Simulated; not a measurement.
Values are calculated unless marked as measured or tabulated.
Species: the dubnium ion Db4+. Configuration: [Xe] 4f14 5d10 5f14 6s1 6p6 6d1 7p1 (not the ground configuration). Code: a radial shooting solver on a logarithmic mesh with Libxc functionals. Model: scalar-relativistic Kohn-Sham, BP86, spin-polarised, spherical densities, finite nucleus; open shells are filled with parallel spins first (spin-orbit coupling, left out, can overturn this in heavy ions); Fermi nuclear charge, rms radius 5.96 fm (estimated from 0.836 A^(1/3) + 0.57 fm).

Local quantities along the radius. ELF = 1/(1 + alpha^2) is the electron localisation function; alpha = (tau - tau_W)/tau_unif compares the Pauli kinetic energy density with that of the uniform gas (summed over spins). tau is taken from the large components.

r (bohr),ELF,alpha
0.0005596,1.000,0.01341
0.0006514,1.000,0.01452
0.0007645,1.000,0.01591
0.00089,1.000,0.01750
0.001044,1.000,0.01952
0.001226,1.000,0.02202
0.001427,0.999,0.02499
0.001674,0.999,0.02895
0.001949,0.999,0.03380
0.002287,0.998,0.04052
0.002684,0.998,0.04961
0.003125,0.996,0.06149
0.003667,0.994,0.07914
0.004269,0.989,0.1034
0.00501,0.980,0.1415
0.005879,0.961,0.2002
0.006844,0.924,0.2869
0.008032,0.845,0.4290
0.00935,0.715,0.6321
0.01097,0.540,0.9225
0.01288,0.397,1.232
0.01499,0.337,1.402
0.01759,0.362,1.328
0.02048,0.461,1.080
0.02403,0.603,0.8111
0.0282,0.712,0.6367
0.03283,0.751,0.5759
0.03853,0.716,0.6292
0.04485,0.599,0.8187
0.05264,0.429,1.155
0.06177,0.348,1.368
0.07191,0.417,1.182
0.08439,0.583,0.8455
0.09903,0.691,0.6690
0.1153,0.669,0.7032
0.1353,0.500,1.001
0.1575,0.340,1.394
0.1848,0.390,1.252
0.2169,0.597,0.8217
0.2525,0.706,0.6454
0.2963,0.661,0.7163
0.345,0.457,1.091
0.4048,0.286,1.580
0.4751,0.410,1.199
0.553,0.613,0.7946
0.649,0.645,0.7425
0.7555,0.562,0.8837
0.8866,0.463,1.076
1.04,0.439,1.129
1.211,0.474,1.054
1.421,0.486,1.028
1.655,0.403,1.218
1.942,0.219,1.888
2.279,0.107,2.881
2.653,0.124,2.655
3.113,0.236,1.801
3.624,0.298,1.533
4.253,0.217,1.902
4.991,0.079,3.411
5.811,0.015,8.073
6.819,0.001,27.72
7.938,0.000,127.0

On this mesh the ELF has minima near r = 0.015, 0.062, 0.16, 0.40, 2.3 bohr, which separate the shells, and maxima near 0.033 (0.75), 0.099 (0.69), 0.25 (0.71), 0.65 (0.64), 1.4 (0.49), 3.6 (0.30).

Self-consistent cycle (total energy in hartree, residual of the potential): 1: -39398.40855, 3e+01; 2: -39439.17528, 2e+01; 3: -39445.88059, 2e+00; 4: -39444.70111, 2e+00; 5: -39445.03709, 3e-01; 6: -39445.06782, 6e-02; 7: -39445.06985, 1e-02; 8: -39445.06987, 3e-03; 9: -39445.06988, 2e-04; 10: -39445.06988, 9e-05; 11: -39445.06988, 1e-05; 12: -39445.06988, 6e-07; 13: -39445.06988, 2e-07; 14: -39445.06988, 2e-08; 15: -39445.06988, 1e-08.

Run time: the calculation behind this took 0.49 s (wall time) on one thread (processor not recorded).
